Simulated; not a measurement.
Question: The mean radii <r> (bohr) of the occupied orbitals of an atom or ion are listed with their occupations. Calculated with a radial shooting solver on a logarithmic mesh with Libxc functionals: Dirac Kohn-Sham, relativistic LDA (MacDonald-Vosko exchange, VWN5 correlation), spin-unpolarised, spherical densities, finite nucleus; Fermi nuclear charge, rms radius of each element as measured or else 0.836 A^(1/3) + 0.57 fm.

| orbital | occ. | <r> |
|---|---|---|
| 1s1/2 | 2 | 0.01247 |
| 2s1/2 | 2 | 0.05143 |
| 2p1/2 | 2 | 0.04124 |
| 2p3/2 | 4 | 0.05225 |
| 3s1/2 | 2 | 0.1342 |
| 3p1/2 | 2 | 0.1255 |
| 3p3/2 | 4 | 0.1452 |
| 3d3/2 | 4 | 0.1246 |
| 3d5/2 | 6 | 0.1303 |
| 4s1/2 | 2 | 0.2897 |
| 4p1/2 | 2 | 0.2867 |
| 4p3/2 | 4 | 0.3247 |
| 4d3/2 | 4 | 0.3185 |
| 4d5/2 | 6 | 0.3295 |
| 4f5/2 | 6 | 0.3127 |
| 4f7/2 | 8 | 0.3179 |
| 5s1/2 | 2 | 0.5881 |
| 5p1/2 | 2 | 0.6053 |
| 5p3/2 | 4 | 0.6813 |
| 5d3/2 | 4 | 0.7370 |
| 5d5/2 | 6 | 0.7608 |
| 6s1/2 | 2 | 1.164 |
| 6p1/2 | 2 | 1.232 |
| 5f5/2 | 4 | 0.9176 |

Name the element and its charge. Open shells, if any, fill j = l - 1/2 first.

Answer: Z = 98, californium, charge +12: Cf12+ in [Hg] 5f4 6p2. The 1s radius gives Z: for a bare nucleus <r> = (2 gamma + 1)/(2Z) with gamma = sqrt(1 - (Z/c)^2), 0.01223 bohr for Z = 98, and screening makes it slightly larger (0.01247 here). The occupations add up to 86, and the charge is Z minus that.

Run time: the run behind this took 0.2 s of wall time on one thread (processor not recorded).
